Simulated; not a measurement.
The same substitution along the group B, Al, Ga, In.

Isolated molecules relaxed with PBE0-D4/def2-TZVP; ΔE leaves out vibrations. CBS: MP2 limit from def2 TZ/QZ plus the TZ coupled-cluster correction, frozen cores. DFT in def2-TZVPP. def2 core potentials past Kr. For Ga, In, Se outer-core shells are correlated without core-valence functions, which leaves a few kJ/mol of doubt a bond. Scalar relativity is left out up to krypton. Each species was taken in one conformer, which may not be the lowest.

```
                                                                          reaction  CCSD(T)/def2-SVP (kcal/mol)  ωB97M-V (kcal/mol)  ωB97X-V (kcal/mol)
              `C[Se]B(F)F` + `N[Si](Cl)(Cl)Cl` → `CN[Si](Cl)(Cl)Cl` + `FB(F)[SeH]`                          2.6                 7.7                 7.3
`C[Se][Al]([F])[F]` + `N[Si](Cl)(Cl)Cl` → `CN[Si](Cl)(Cl)Cl` + `[F][Al]([F])[SeH]`                          0.6                 5.5                 5.0
`C[Se][Ga]([F])[F]` + `N[Si](Cl)(Cl)Cl` → `CN[Si](Cl)(Cl)Cl` + `[F][Ga]([F])[SeH]`                          1.1                 6.5                 6.0
`C[Se][In]([F])[F]` + `N[Si](Cl)(Cl)Cl` → `CN[Si](Cl)(Cl)Cl` + `[F][In]([F])[SeH]`                          0.7                 6.1                 5.6
```

**Question.** Give the CCSD(T)/CBS values in the same order. (Best estimate.)

**Answer.** Computed: 8.2, 5.9, 7.3, 7.0 kcal/mol.

Largest T1 diagnostic: 0.015, for `[F][In]([F])[SeH]`.

Wall times of runs on species here (5 to 10 atoms): PBE0-D4/def2-TZVPP single point (10 runs), 1.4 to 4.6 s each; wB97X-V/def2-TZVPP single point (10 runs), 4.2 to 14 s each; PBE0-D4/def2-TZVP relaxation (10 runs), 15 to 72 s each; PBE0-D4/def2-TZVP vibrational analysis (10 runs), 52 s to 3 min each. They ran on 2 to 8 threads of various AMD EPYC and Arm Neoverse processors (where recorded). Some hosts were shared with other jobs. The program was a development build.
